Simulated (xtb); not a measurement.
CBrF₂, charge +1, singlet, from a rough starting geometry (a state made from the parent by changing its charge); xtb with GFN2-xTB.

Here is a job for xtb.
```
$ xtb mol.xyz --gfn 2 --chrg 1 --opt vtight --json

# file mol.xyz
4

F     -0.85241712    -0.98560571     0.01583982
C     -0.14287827     0.02579750    -0.00764617
F     -0.77964686     1.06029365    -0.07731721
Br     1.70978158    -0.03265644    -0.00168512
```

It wrote (shortened):

```
   ID    Z sym.   atoms
    1    9 F      1, 3
    2    6 C      2
    3   35 Br     4

           -------------------------------------------------
          |                Calculation Setup                |
           -------------------------------------------------

           -------------------------------------------------
          |                 G F N 2 - x T B                 |
           -------------------------------------------------

          ...................................................
          :                      SETUP                      :
          :.................................................:
          :  # basis functions                  22          :
          :  # atomic orbitals                  21          :
          :  # shells                            9          :
          :  # electrons                        24          :
          :  max. iterations                   250          :
          :  Hamiltonian                  GFN2-xTB          :
          :  restarted?                      false          :
          :  GBSA solvation                  false          :
          :  PC potential                    false          :
          :  electronic temp.          300.0000000     K    :
          :  accuracy                    1.0000000          :
          :  -> integral cutoff          0.2500000E+02      :
          :  -> integral neglect         0.1000000E-07      :
          :  -> SCF convergence          0.1000000E-05 Eh   :
          :  -> wf. convergence          0.1000000E-03 e    :
          :  Broyden damping             0.4000000          :
          :  net charge                          1          :
          :  unpaired electrons                  0          :
          ...................................................

 iter      E             dE          RMSdq      gap      omega  full diag
   1    -14.9913871 -0.149914E+02  0.819E+00    5.74       0.0  T
   2    -15.0670870 -0.757000E-01  0.838E+00    1.92       1.0  T
   3    -15.1426670 -0.755799E-01  0.380E+00    2.84       1.0  T
   4    -15.1352530  0.741400E-02  0.270E+00    2.16       1.0  T
   5    -15.1427720 -0.751897E-02  0.109E+00    2.37       1.0  T
   6    -15.1441895 -0.141755E-02  0.164E-01    2.55       1.0  T
   7    -15.1442196 -0.300662E-04  0.558E-02    2.53       1.0  T
   8    -15.1442205 -0.916978E-06  0.397E-02    2.53       1.3  T
   9    -15.1442207 -0.230851E-06  0.379E-02    2.52       1.3  T
  10    -15.1442222 -0.145344E-05  0.183E-03    2.53      27.4  T
  11    -15.1442222  0.201041E-09  0.113E-03    2.53      44.3  T
  12    -15.1442222 -0.116798E-08  0.193E-04    2.53     259.3  T
  13    -15.1442222 -0.251354E-10  0.863E-05    2.53     579.1  T

   *** convergence criteria satisfied after 13 iterations ***

         :::::::::::::::::::::::::::::::::::::::::::::::::::::
         ::                     SUMMARY                     ::
         :::::::::::::::::::::::::::::::::::::::::::::::::::::
         :: total energy             -15.078799312017 Eh    ::
         :: gradient norm              0.085554795570 Eh/a0 ::
         :: HOMO-LUMO gap              2.526840802158 eV    ::
         ::.................................................::
         :: SCC energy               -15.144222130210 Eh    ::
         :: -> isotropic ES            0.175303768854 Eh    ::
         :: -> anisotropic ES          0.009337476045 Eh    ::
         :: -> anisotropic XC         -0.007956367603 Eh    ::
         :: -> dispersion             -0.001517227619 Eh    ::
         :: repulsion energy           0.065422818193 Eh    ::
         :: add. restraining           0.000000000000 Eh    ::
         :: total charge               1.000000000000 e     ::
         :::::::::::::::::::::::::::::::::::::::::::::::::::::

      -----------------------------------------------------------
     |                   =====================                   |
[...]
 * total energy  :   -15.0836179 Eh     change       -0.1586576E-06 Eh
 * total energy  :   -15.0836181 Eh     change       -0.1632482E-06 Eh
 * total energy  :   -15.0836182 Eh     change       -0.1635717E-06 Eh
 * total energy  :   -15.0836184 Eh     change       -0.1680704E-06 Eh
 * total energy  :   -15.0836186 Eh     change       -0.1730972E-06 Eh
 * total energy  :   -15.0836188 Eh     change       -0.1782011E-06 Eh
 * total energy  :   -15.0836189 Eh     change       -0.1840378E-06 Eh
 * total energy  :   -15.0836191 Eh     change       -0.1797020E-06 Eh
 * total energy  :   -15.0836193 Eh     change       -0.1812486E-06 Eh
 * total energy  :   -15.0836195 Eh     change       -0.1959632E-06 Eh
 * total energy  :   -15.0836197 Eh     change       -0.2061280E-06 Eh
 * total energy  :   -15.0836197 Eh     change       -0.3003997E-07 Eh
   *** GEOMETRY OPTIMIZATION CONVERGED AFTER 22 ITERATIONS ***
         :: total energy             -15.083619730523 Eh    ::
[...]
           -------------------------------------------------

    * Orbital Energies and Occupations

         #    Occupation            Energy/Eh            Energy/eV
      -------------------------------------------------------------
         1        2.0000           -1.2104601             -32.9383
         2        2.0000           -1.2015766             -32.6966
         3        2.0000           -1.1464339             -31.1961
         4        2.0000           -0.9751872             -26.5362
         5        2.0000           -0.9434981             -25.6739
         6        2.0000           -0.9359628             -25.4688
         7        2.0000           -0.9252667             -25.1778
         8        2.0000           -0.8649239             -23.5358
         9        2.0000           -0.8570488             -23.3215
        10        2.0000           -0.8345192             -22.7084
        11        2.0000           -0.7813228             -21.2609
        12        2.0000           -0.7565497             -20.5868 (HOMO)
        13                         -0.6586541             -17.9229 (LUMO)
        14                         -0.5160327             -14.0420
        15                         -0.3000302              -8.1642
        16                         -0.2893157              -7.8727
        17                         -0.2890822              -7.8663
        18                         -0.2385434              -6.4911
        19                         -0.0681549              -1.8546
        20                          0.0571008               1.5538
        21                          0.3595661               9.7843
      -------------------------------------------------------------
                  HL-Gap            0.0978956 Eh            2.6639 eV
             Fermi-level           -0.7076019 Eh          -19.2548 eV

     #   Z          covCN         q      C6AA      α(0)
     1   9 F        0.864     0.070     8.784     3.502
     2   6 C        2.491     0.463    19.439     7.200
     3   9 F        0.864     0.070     8.784     3.502
     4  35 Br       1.070     0.397   174.455    21.296

 Mol. C6AA /au·bohr⁶  :        545.278790
 Mol. C8AA /au·bohr⁸  :      23209.597511
 Mol. α(0) /au        :         35.499912

Wiberg/Mayer (AO) data.
largest (>0.10) Wiberg bond orders for each atom

 ---------------------------------------------------------------------------
     #   Z sym  total        # sym  WBO       # sym  WBO       # sym  WBO
 ---------------------------------------------------------------------------
     1   9 F    1.510 --     2 C    1.242     4 Br   0.157     3 F    0.110
     2   6 C    3.896 --     4 Br   1.412     1 F    1.242     3 F    1.242
     3   9 F    1.510 --     2 C    1.242     4 Br   0.157     1 F    0.110
     4  35 Br   1.727 --     2 C    1.412     1 F    0.157     3 F    0.157
 ---------------------------------------------------------------------------

Topologies differ in total number of bonds
Writing topology from bond orders to xtbtopo.mol

molecular dipole:
                 x           y           z       tot (Debye)
 q only:        0.921       0.003      -0.021
   full:        0.819       0.007      -0.011       2.083
molecular quadrupole (traceless):
                xx          xy          yy          xz          yz          zz
 q only:        3.945      -0.126      -1.552      -0.016      -0.069      -2.393
  q+dip:        2.529      -0.104      -2.045      -0.032       0.129      -0.484
   full:        2.807      -0.139      -2.847      -0.044       0.238       0.041

optimized geometry written to: xtbopt.xyz

           -------------------------------------------------
          | TOTAL ENERGY              -15.083619730523 Eh   |
          | GRADIENT NORM               0.003044337624 Eh/α |
          | HOMO-LUMO GAP               2.663875251954 eV   |
           -------------------------------------------------

normal termination of xtb
```
